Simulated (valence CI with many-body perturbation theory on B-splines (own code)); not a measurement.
**Sensitivity of CI+MBPT for Br XXIII**

Computed by relativistic CI+MBPT: three valence electrons over a frozen Dirac-Fock core [Ne], radial functions for each j: 6 s, 6 p, 5 d, 3 f, 1 g, with the one-electron correlation potential Σ1 (screened to all orders), the two-electron term Σ2, the three-electron term Σ3, Breit, model QED; selected single and double excitations, second order for the rest, scaled by the run's own slope (own B-spline code, finite nucleus).

No measured spectrum was set against this ion. As an estimate, levels of excited configurations hold to 0.05 to 0.15 % of their energy, terms of the ground configuration to about 0.5 %.

The reference run has the lowest level 3s2.3p 2P°_1/2 and an ionisation energy of 970.803 eV. Its largest variational space holds 2886 state functions.

Names give the largest LS component (configuration and term), which can be under half, so a name can repeat, a term be missing and a line seem to break the LS rules; names also repeat where a configuration has a term twice.

Changed runs:
A. scale of Σ1 1 → 0; scale of Σ2 1 → 0; three-electron term on → off
B. hole-hole ladder in Σ2 on → off; cutoff of virtual states (hartree) 2450 → 35000
C. lowest core n in screening and Σ2 1 → 4
D. correlating orbitals by l 3 3 3 2 1 → 2 2 1 1 0; natural orbitals for correlation on → off (bad on purpose)

Excitation energies of the reference run in cm⁻¹, and shifts in cm⁻¹:

| Level | Reference | A | B | D |
| --- | --- | --- | --- | --- |
| 3s2.3p 2P°_3/2 | 84878 | -336 | +4.9 | -20 |
| 3s.3p2 4P_1/2 | 391396 | -241 | -21 | -961 |
| 3s.3p2 4P_3/2 | 435578 | -659 | -28 | -1155 |
| 3s.3p2 4P_5/2 | 468789 | -534 | -14 | -940 |
| 3s.3p2 2D_3/2 | 546327 | +553 | +60 | +195 |
| 3s.3p2 2D_5/2 | 571913 | -3.2 | +47 | -77 |
| 3s.3p2 2P_1/2 | 624829 | +4256 | +93 | +1423 |
| 3s.3p2 2S_1/2 | 709361 | +3484 | +108 | +1603 |
| 3s.3p2 2P_3/2 | 720411 | +5030 | +84 | +1257 |
| 3s2.3d 2D_3/2 | 801031 | +5095 | -70 | +1876 |
| 3s2.3d 2D_5/2 | 812528 | +4791 | -76 | +1808 |
| 3p3 2D°_3/2 | 996912 | +2628 | +98 | -194 |
| Ionisation energy (eV) | 970.803 | -0.609 | -0.010 | -0.156 |

Run C: It gave no result: the setting left no core shell for the response of the core. The program said: "need at least one array to concatenate".

Time and hardware: 5 timed runs behind this (1 unconverged or failed) lasted 8.8 to 15 s of wall time each (median 12 s), on one thread of Arm Neoverse V1. The hosts were shared with other jobs.
